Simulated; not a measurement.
Calculated with an electronic-structure code (gas phase, PBE0-D4/def2-TZVP geometries, no zero-point term in ΔE). CBS: MP2 limit from def2 TZ/QZ plus the TZ coupled-cluster correction, frozen cores. DFT in def2-TZVPP. B3LYP here is the variant with VWN-RPA as its local correlation; programs differ in this. Elements past krypton have def2 core potentials. For I, Se outer-core shells are correlated without core-valence functions, which leaves a few kJ/mol of doubt a bond. Scalar relativity is left out up to krypton. Each species was taken in one conformer, which may not be the lowest.

`C[SiH](I)CF` + `N#CC[SeH]` → `C[Se]CC#N` + `FC[SiH2]I`  (substitution at a C–Si bond)

**Question.** Is it downhill or uphill in electronic energy at CCSD(T)/CBS, and by how much? (An estimate is asked.)

**Answer.** The calculation gave: Uphill: ΔE = +10.6 kcal/mol.

**Question.** What do these levels give: r2SCAN-D4, PBE0-D4, B3LYP-D4, B2PLYP, PBE, B3LYP, MP2/def2-TZVPP, CCSD/def2-TZVPP, HF/def2-QZVPP, MP2/def2-QZVPP, HF/CBS(def2), CCSD/CBS(def2)? (An estimate is asked.)

**Answer.** Computed: r2SCAN-D4 11.0, PBE0-D4 10.7, B3LYP-D4 10.5, B2PLYP 10.4, PBE 10.3, B3LYP 10.4, MP2/def2-TZVPP 10.3, CCSD/def2-TZVPP 10.6, HF/def2-QZVPP 10.3, MP2/def2-QZVPP 10.4, HF/CBS(def2) 10.3, CCSD/CBS(def2) 10.8 kcal/mol.

Largest T1 diagnostic among the species: 0.011.

Wall times of runs on species here (7 to 11 atoms): PBE0-D4/def2-TZVPP single point (4 runs), 2.6 to 5.5 s each on 2 to 4 threads; CCSD(T)/def2-TZVPP single point (4 runs), 3.5 s to 4.2 min each on 2 to 4 threads, plus one NVIDIA H100 GPU for one of the runs. They ran on various AMD EPYC and Arm Neoverse processors. The hosts and some GPUs were shared, and the program was a development build.
